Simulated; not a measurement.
Db, 105 electrons, occupied as [Rn] 5f14 6d3 7s2.

Method: Dirac Kohn-Sham, BLYP, spin-unpolarised, spherical densities, point nucleus; open shells are shared between the two j in proportion to 2j + 1; computed with a radial shooting solver on a logarithmic mesh with Libxc functionals.

Energy parts (hartree):
part                        energy
total                  -39794.6324
kinetic                 53912.3794
electron-nucleus      -107569.1640
Hartree                 14482.2985
exchange-correlation     -620.1463

Orbitals (lengths in bohr, moments of r in powers of bohr; <r^-3> diverges for s and p1/2):
1s1/2: occ. 2; eigenvalue (hartree) -5947.022; small-component weight 1.76e-01
2s1/2: occ. 2; eigenvalue (hartree) -1171.709; small-component weight 4.28e-02
2p1/2: occ. 2; eigenvalue (hartree) -1133.223; small-component weight 4.29e-02
2p3/2: occ. 4; eigenvalue (hartree) -854.1051; <r^-3> 57770; small-component weight 3.38e-02
3s1/2: occ. 2; eigenvalue (hartree) -307.7014; small-component weight 1.49e-02
3p1/2: occ. 2; eigenvalue (hartree) -290.4762; small-component weight 1.49e-02
3p3/2: occ. 4; eigenvalue (hartree) -223.9623; <r^-3> 15210; small-component weight 1.22e-02
3d3/2: occ. 4; eigenvalue (hartree) -198.6979; <r^-3> 2743; small-component weight 1.21e-02
3d5/2: occ. 6; eigenvalue (hartree) -186.5021; <r^-3> 1928; small-component weight 1.15e-02
4s1/2: occ. 2; eigenvalue (hartree) -84.33361; small-component weight 5.69e-03
4p1/2: occ. 2; eigenvalue (hartree) -76.33871; small-component weight 5.57e-03
4p3/2: occ. 4; eigenvalue (hartree) -57.89071; <r^-3> 4314; small-component weight 4.54e-03
4d3/2: occ. 4; eigenvalue (hartree) -45.85470; <r^-3> 751.0; small-component weight 4.32e-03
4d5/2: occ. 6; eigenvalue (hartree) -42.69884; <r^-3> 510.8; small-component weight 4.09e-03
4f5/2: occ. 6; eigenvalue (hartree) -26.84551; <r^-3> 135.5; small-component weight 3.74e-03
4f7/2: occ. 8; eigenvalue (hartree) -25.94431; <r^-3> 124.3; small-component weight 3.65e-03
5s1/2: occ. 2; eigenvalue (hartree) -20.20346; small-component weight 2.05e-03
5p1/2: occ. 2; eigenvalue (hartree) -16.82522; small-component weight 1.94e-03
5p3/2: occ. 4; eigenvalue (hartree) -11.83313; <r^-3> 1158; small-component weight 1.53e-03
5d3/2: occ. 4; eigenvalue (hartree) -7.03693; <r^-3> 176.5; small-component weight 1.30e-03
5d5/2: occ. 6; eigenvalue (hartree) -6.31270; <r^-3> 117.3; small-component weight 1.21e-03
6s1/2: occ. 2; eigenvalue (hartree) -3.06762; small-component weight 5.25e-04
6p1/2: occ. 2; eigenvalue (hartree) -2.00435; small-component weight 4.32e-04
6p3/2: occ. 4; eigenvalue (hartree) -1.17053; <r^-3> 176.6; small-component weight 2.86e-04
5f5/2: occ. 6; eigenvalue (hartree) -0.90226; <r^-3> 19.28; small-component weight 7.45e-04
5f7/2: occ. 8; eigenvalue (hartree) -0.77992; <r^-3> 17.15; small-component weight 7.09e-04
7s1/2: occ. 2; eigenvalue (hartree) -0.23201; small-component weight 6.08e-05
6d3/2: occ. 1.2; eigenvalue (hartree) -0.12922; <r^-3> 10.88; small-component weight 1.09e-04
6d5/2: occ. 1.8; eigenvalue (hartree) -0.08823; <r^-3> 6.182; small-component weight 8.77e-05

The highest occupied level is 6d5/2 at -2.401 eV. The density falls to 0.001 e/bohr^3 at r = 4.92 bohr. For comparison, the ionisation energy in NIST's Atomic Spectra Database is 6.8 eV (theoretical). In exact Kohn-Sham theory the highest level is minus the ionisation energy, but local and semilocal functionals leave it too shallow, through self-interaction and a potential that decays too fast; potentials with the right tail come closer.

Beside tabulated values, note that spin-unpolarised runs miss the spin-polarisation part of the exchange energy of open shells.

The calculation behind this took 0.32 s (wall time) on one thread (processor not recorded).
